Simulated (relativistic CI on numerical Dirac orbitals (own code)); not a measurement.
Radial Dirac CI calculation of Rg³⁺.

Command:

```sh
python run_levels.py task.json out
```

Input:

```
atom Rg  Z=111  charge=3  electrons=108
nucleus A=282  rms_radius_fm=6.0522
hamiltonian dirac-coulomb  breit=on  qed=on  c_scale=1
orbitals kli  potential=per-configuration
slater_scale 1
correlation none
mixing on
grid step=0.0125 r_max=80.9
scf mixing=0.2 start=green max_iterations=150 tolerance=2e-08 node_fill=0.05
configurations
  [Rn] 5f14 6d6 7s2
end
```

Output:

```
SCF 1: [Rn] 5f14 6d6 7s2
 iter      energy (Ha)   residual   last orbital (Ha)
    1    -46081.410332   3.60e+00     -2.71021
    2    -46129.867935   2.61e+00     -2.19954
    3    -46165.762739   6.53e-01     -1.50752
    4    -46166.953848   6.48e-01     -1.57367
    5    -46168.257750   1.14e-01     -1.53568
    6    -46168.275212   6.27e-02     -1.52573
    7    -46168.276656   2.34e-02     -1.50936
    8    -46168.279561   1.51e-02     -1.51124
    9    -46168.284620   3.99e-03     -1.51624
   10    -46168.284062   1.50e-03     -1.51562
   11    -46168.283710   3.14e-04     -1.51499
   12    -46168.283846   8.23e-05     -1.51496
   13    -46168.283835   3.67e-05     -1.51495
   14    -46168.283830   7.80e-06     -1.51493
   15    -46168.283830   1.77e-06     -1.51493
   16    -46168.283830   1.76e-06     -1.51493
   17    -46168.283829   1.35e-06     -1.51493
   18    -46168.283829   8.29e-08     -1.51493
   19    -46168.283829   5.81e-08     -1.51493
   20    -46168.283829   2.54e-08     -1.51493
   21    -46168.283829   7.86e-09     -1.51493
orbital energies (Ha): 5f5/2 -3.9303  5f7/2 -3.7189  6s -6.0946  6p1/2 -4.7380  6p3/2 -3.2409  7s -1.5149  6d3/2 -1.6824  6d5/2 -1.5539
configuration averages (Ha): Dirac-Coulomb, Breit, QED
  6d6                         -46168.283829   76.870303   55.069580
levels: no., configuration, term, J, E (cm-1), weight
   1 6d6                    5D   4                0.0  0.57
   2 6d6                    3P   2             6778.4  0.42
   3 6d6                    5D   0            16385.5  0.45
   4 6d6                    5D   3            16426.1  0.81
   5 6d6                    5D   1            20253.6  0.67
   6 6d6                    5D   4            21955.8  0.29
   7 6d6                    3G   5            28773.7  0.55
   8 6d6                    3H   6            29106.2  0.75
   9 6d6                    3F   2            33734.5  0.51
  10 6d6                    3F   3            34336.0  0.35
  11 6d6                    5D   2            39171.1  0.45
  12 6d6                    3G   4            44075.6  0.43
  13 6d6                    3D   1            44428.6  0.60
  14 6d6                    5D   0            45338.9  0.38
lowest total energy -46036.568824 Ha
end: converged
```

Against the reference input this run has: SCF mixing 0.2. The reference run ends at -46036.568824 Ha with Breit and QED terms. The change (SCF mixing 0.2) leaves the energy and the levels as they were.

With so few configurations and no correlation, terms lie too far apart (by 10 to 50 % or more near neutrality), their order can be wrong, and levels of other configurations are missing.
